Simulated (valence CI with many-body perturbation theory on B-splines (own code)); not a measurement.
## At LXXIX: electric-dipole lines

Computed by valence CI with perturbative core correlation (CI+MBPT): five valence electrons over a frozen Dirac-Fock core [He], a basis of 11 s, 11 p, 10 d, 8 f, 5 g, 2 h functions for each j, with the one-electron correlation potential Σ1, the two-electron term Σ2, the three-electron term Σ3, Breit, model QED; selected CI, second order for the rest, scaled by the run's own slope (own B-spline code, finite nucleus).

No measured spectrum was set against this ion. As an estimate, large intervals hold to a few tenths of a per cent, small ones and those within an open d or f shell to about a per cent. Among the levels kept, up to 7900 cm⁻¹ of a level comes from second order outside the variational space, and about a tenth of that is noise between levels of different J, which matters for small intervals.

Lines 51 to 100 of 600 in falling wavelength, among levels below 152680 × 10³ cm⁻¹, chosen from the strongest by gf and those to the six lowest levels. Wavelengths and rates use the calculated energies. Electric multipoles are in the length gauge with retardation, E1 and E2 with the static RPA response of the core. Weak lines are less certain than strong ones. Lines between different terms over intervals too small for the method are left out, as are lines whose strength nearly cancels. The highest levels of a list are the least certain.

Levels are named by their leading jj configuration (3d3/2^4 stands for four electrons in 3d with j = 3/2), which in mixed levels can hold well under half, so a name can repeat and another be missing. Letters in brackets count levels of one name in rising energy.

```csv
λ vac (nm),Upper,Lower,A (s⁻¹),log gf,Branch %
2.845,(2s 2p1/2^2 2p3/2^2) J=5/2,(2s^2 2p1/2 2p3/2^2) J=3/2,4.27e+10,-1.51,0.4
2.606,(2s 2p1/2^2 2p3/2^2) J=1/2,(2s^2 2p1/2 2p3/2^2) J=1/2,1.00e+11,-1.69,0.2
2.278,(2s 2p1/2^2 2p3/2^2) J=3/2,(2s^2 2p1/2 2p3/2^2) J=5/2,1.18e+11,-1.44,0.1
2.188,(2s 2p1/2^2 2p3/2^2) J=3/2,(2s^2 2p1/2 2p3/2^2) J=3/2,3.54e+10,-1.99,0.0
1.414,(2s 2p1/2 2p3/2^2 3d3/2) J=5/2 [e],(2s 2p1/2 2p3/2^2 3p1/2) J=3/2 [d],2.15e+12,-0.41,0.1
1.412,(2s 2p1/2 2p3/2^2 3d3/2) J=3/2 [e],(2s 2p1/2 2p3/2^2 3p1/2) J=1/2 [c],1.30e+12,-0.81,0.0
1.411,(2s^2 2p1/2 2p3/2 3d3/2) J=5/2 [b],(2s^2 2p1/2 2p3/2 3p1/2) J=3/2 [b],2.13e+12,-0.42,0.1
1.410,(2s 2p1/2 2p3/2^2 3d3/2) J=7/2 [b],(2s 2p1/2 2p3/2^2 3p1/2) J=5/2 [b],1.66e+12,-0.40,0.1
1.401,(2s 2p1/2 2p3/2^2 3d3/2) J=5/2 [b],(2s 2p1/2 2p3/2^2 3p1/2) J=5/2 [b],2.59e+12,-0.34,0.1
1.401,(2s^2 2p1/2 2p3/2 3d3/2) J=3/2 [b],(2s^2 2p1/2 2p3/2 3p1/2) J=3/2 [b],2.32e+12,-0.56,0.1
1.401,(2s 2p1/2 2p3/2^2 3d3/2) J=3/2 [f],(2s 2p1/2 2p3/2^2 3p1/2) J=3/2 [d],1.59e+12,-0.73,0.0
1.400,(2s^2 2p3/2^2 3d5/2) J=9/2,(2s 2p1/2 2p3/2^2 3s) J=7/2,5.54e+11,-0.79,22.9
1.392,(2s 2p1/2 2p3/2^2 3p3/2) J=3/2 [a],(2s 2p1/2 2p3/2^2 3s) J=5/2 [b],1.46e+12,-0.77,0.1
1.391,(2s 2p1/2 2p3/2^2 3d3/2) J=1/2 [d],(2s 2p1/2 2p3/2^2 3p1/2) J=1/2 [c],1.91e+12,-0.96,0.1
1.390,(2s 2p1/2 2p3/2^2 3d3/2) J=3/2 [b],(2s 2p1/2 2p3/2^2 3p1/2) J=5/2 [b],3.35e+12,-0.41,0.1
1.388,(2s 2p1/2 2p3/2^2 3p3/2) J=5/2 [a],(2s 2p1/2 2p3/2^2 3s) J=3/2 [a],2.43e+12,-0.37,0.6
1.385,(2s 2p1/2 2p3/2^2 3p3/2) J=7/2 [b],(2s 2p1/2 2p3/2^2 3s) J=5/2 [b],2.14e+12,-0.31,0.7
1.382,(2s^2 2p1/2 2p3/2 3d3/2) J=1/2 [b],(2s^2 2p1/2 2p3/2 3p1/2) J=3/2 [b],2.86e+12,-0.79,0.1
1.377,(2s 2p1/2 2p3/2^2 3p3/2) J=3/2 [e],(2s 2p1/2 2p3/2^2 3s) J=1/2 [c],2.30e+12,-0.58,0.5
1.376,(2s^2 2p1/2 2p3/2 3d3/2) J=5/2 [a],(2s^2 2p1/2 2p3/2 3p1/2) J=5/2,7.62e+11,-0.89,0.2
1.374,(2s 2p1/2 2p3/2^2 3p3/2) J=1/2 [a],(2s 2p1/2 2p3/2^2 3s) J=3/2 [a],5.17e+12,-0.53,0.8
1.373,(2s 2p1/2 2p3/2^2 3p3/2) J=1/2 [c],(2s 2p1/2 2p3/2^2 3s) J=1/2 [c],4.42e+12,-0.60,0.5
1.372,(2p1/2^2 2p3/2^2 3p3/2) J=5/2,(2p1/2^2 2p3/2^2 3s) J=3/2,2.48e+12,-0.38,0.3
1.371,(2s 2p1/2^2 2p3/2 3d3/2) J=5/2 [a],(2s 2p1/2^2 2p3/2 3p1/2) J=3/2 [a],1.80e+12,-0.52,0.6
1.370,(2s 2p1/2^2 2p3/2 3d3/2) J=5/2 [a],(2s 2p1/2^2 2p3/2 3p1/2) J=5/2,2.06e+12,-0.46,0.7
1.370,(2p1/2^2 2p3/2^2 3p3/2) J=1/2,(2p1/2^2 2p3/2^2 3s) J=3/2,5.23e+12,-0.53,0.7
1.368,(2s 2p1/2^2 2p3/2 3p3/2) J=3/2 [a],(2s 2p1/2^2 2p3/2 3s) J=3/2 [a],4.17e+12,-0.33,0.7
1.368,(2s 2p1/2^2 2p3/2 3d3/2) J=3/2 [b],(2s 2p1/2^2 2p3/2 3p1/2) J=3/2 [b],1.63e+12,-0.74,0.4
1.366,(2s 2p1/2^2 2p3/2 3d3/2) J=3/2 [b],(2s 2p1/2^2 2p3/2 3p1/2) J=1/2,2.10e+12,-0.63,0.5
1.366,(2s^2 2p1/2 2p3/2 3p3/2) J=3/2 [a],(2s^2 2p1/2 2p3/2 3s) J=3/2 [b],2.67e+12,-0.52,22.0
1.364,(2s 2p1/2 2p3/2^2 3p3/2) J=7/2 [c],(2s 2p1/2 2p3/2^2 3s) J=5/2 [c],5.50e+12,0.09,0.9
1.364,(2s 2p1/2 2p3/2^2 3d3/2) J=5/2 [a],(2s 2p1/2 2p3/2^2 3p1/2) J=5/2 [a],2.10e+12,-0.45,0.3
1.364,(2s 2p1/2 2p3/2^2 3p3/2) J=5/2 [c],(2s 2p1/2 2p3/2^2 3s) J=3/2 [d],3.01e+12,-0.30,0.5
1.363,(2s^2 2p3/2^2 3d3/2) J=7/2,(2s^2 2p3/2^2 3p1/2) J=5/2,3.92e+12,-0.06,0.1
1.363,(2s^2 2p3/2^2 3p3/2) J=5/2,(2s^2 2p3/2^2 3s) J=3/2,2.71e+12,-0.34,14.0
1.362,(2s^2 2p3/2^2 3d3/2) J=3/2 [a],(2s^2 2p3/2^2 3p1/2) J=3/2,3.05e+12,-0.47,0.1
1.362,(2s 2p1/2 2p3/2^2 3d3/2) J=5/2 [c],(2s 2p1/2 2p3/2^2 3p1/2) J=5/2 [c],6.55e+11,-0.96,0.2
1.361,(2s^2 2p3/2^2 3d3/2) J=5/2,(2s^2 2p3/2^2 3p1/2) J=5/2,2.08e+12,-0.46,0.1
1.361,(2s 2p1/2^2 2p3/2 3d3/2) J=5/2 [b],(2s 2p1/2^2 2p3/2 3p1/2) J=3/2 [b],3.95e+12,-0.18,1.9
1.361,(2s^2 2p3/2^2 3p3/2) J=1/2,(2s^2 2p3/2^2 3s) J=3/2,5.71e+12,-0.50,27.3
1.360,(2s 2p1/2^2 2p3/2 3d3/2) J=3/2 [a],(2s 2p1/2^2 2p3/2 3p1/2) J=3/2 [a],3.15e+12,-0.46,0.5
1.359,(2s^2 2p1/2^2 3d3/2) J=3/2,(2s^2 2p1/2^2 3p1/2) J=1/2,3.93e+12,-0.36,0.9
1.359,(2s^2 2p3/2^2 3d3/2) J=5/2,(2s^2 2p3/2^2 3p1/2) J=3/2,1.83e+12,-0.52,0.1
1.359,(2s 2p1/2 2p3/2^2 3d3/2) J=7/2 [c],(2s 2p1/2 2p3/2^2 3p1/2) J=5/2 [c],3.87e+12,-0.07,3.6
1.359,(2s^2 2p3/2^2 3d3/2) J=3/2 [b],(2s^2 2p3/2^2 3p1/2) J=1/2,3.83e+12,-0.37,0.1
1.358,(2s^2 2p1/2 2p3/2 3d3/2) J=3/2 [a],(2s^2 2p1/2 2p3/2 3p1/2) J=3/2 [a],1.53e+12,-0.77,0.2
1.358,(2s^2 2p1/2 2p3/2 3d3/2) J=5/2 [a],(2s^2 2p1/2 2p3/2 3p1/2) J=3/2 [a],3.11e+12,-0.29,0.9
1.358,(2s 2p1/2 2p3/2^2 3d3/2) J=3/2 [c],(2s 2p1/2 2p3/2^2 3p1/2) J=1/2 [a],3.53e+12,-0.41,0.7
1.355,(2s 2p1/2^2 2p3/2 3d3/2) J=7/2,(2s 2p1/2^2 2p3/2 3p1/2) J=5/2,3.89e+12,-0.07,4.3
1.354,(2s 2p1/2 2p3/2^2 3p3/2) J=5/2 [c],(2s 2p1/2 2p3/2^2 3s) J=3/2 [b],2.12e+12,-0.46,0.3
```

(1) How does gf follow from A for the line at 1.411 nm?

Answers

(1) gf = 1.4992 × (2J+1)_upper × A / σ², with σ = 7088080 cm⁻¹ and 2J+1 = 6: gf = 0.382.

Timing: the run behind this took 1.9 min of wall time on one thread of Arm Neoverse V2. The host was shared with other jobs, which can slow a run.
